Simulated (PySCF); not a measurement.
# Correlation energy of F(2+) (fluorine, charge +2)

[He] 2s2 2p3, high-spin 4S determinant. All numbers are calculated (PySCF 2.14, scalar relativity by spin-free X2C-1e, in ANO-RCC-VTZP). Frozen: 1s2; 5 electrons correlated.

```
  level  correlation energy (mhartree)
   CCSD                        -109.83
    (T)                          -1.10
CCSD(T)                        -110.93
  CCSDT                        -111.08
```

Diagnostics: T1 = 0.0029, D1 = 0.0062, largest double amplitude 0.029.

Problem. Is a single reference adequate?

Solution. Yes: T1 lies below 0.03 and no double amplitude reaches 0.07.
